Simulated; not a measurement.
The structure below was handed to an optimiser as a first guess. H8O2Si3 (intended: SMILES O[Si](O)([SiH3])[SiH3]), every atom displaced at random, sigma 0.45 A.

```xyz
13

O     -0.2152    -2.0845     1.1912
Si     0.0351    -0.9744     0.2655
O      0.4904    -1.4648    -2.0453
Si     2.0353     1.3552     1.0469
Si    -1.1561     0.4568    -0.4859
H     -1.1324    -2.2055     2.1878
H      0.0913    -0.7364    -1.8019
H      3.5983     0.7741     0.8442
H      0.9955     0.6919     1.9194
H      1.9101     1.5886    -0.8239
H     -1.9776     1.3058    -0.9179
H     -1.7658     1.5180     0.4044
H     -2.9090    -0.2248    -1.7844
```
Charge 0, spin multiplicity 1.

Question: Does this structure survive relaxation with B3LYP (VWN5)/def2-TZVP, restricted, and what comes out?

Answer: After 28 energy evaluations the energy has fallen by 389.1 kcal/mol and the intended bonds are there. Against the start: Newly counted as bonds: O1–H6 (1.36 → 0.96 Å), Si2–O3 (2.41 → 1.66 Å), Si2–Si4 (3.17 → 2.35 Å), Si4–H10 (1.89 → 1.48 Å), Si5–H13 (2.29 → 1.49 Å). The end point (Cs): minimum.

Final geometry:
Bonds (Å): O1–Si2 1.660, O1–H6 0.961, Si2–O3 1.659, Si2–Si4 2.352, Si2–Si5 2.371, O3–H7 0.961, Si4–H8 1.483, Si4–H9 1.484, Si4–H10 1.484, Si5–H11 1.485, Si5–H12 1.485, Si5–H13 1.491; angles (°): Si2–O1–H6 119.8, O1–Si2–O3 112.8, O1–Si2–Si4 105.3, O1–Si2–Si5 108.9, O3–Si2–Si4 105.2, O3–Si2–Si5 108.9, Si4–Si2–Si5 115.7, Si2–O3–H7 119.9, Si2–Si4–H8 110.8, Si2–Si4–H9 109.9, Si2–Si4–H10 109.9, H8–Si4–H9 109.0, H8–Si4–H10 109.0, H9–Si4–H10 108.3, Si2–Si5–H11 111.5, Si2–Si5–H12 111.5, Si2–Si5–H13 109.5, H11–Si5–H12 108.6, H11–Si5–H13 107.8, H12–Si5–H13 107.8.

Bonds are judged by distance (1.2 times the sum of covalent radii, 1.32 for bridging hydrogen, 1.5 where pieces are held stiffly; atoms across a flat four-ring of two O, N, S or halogen bridges, and doubly bridged s-block atoms, are not joined).
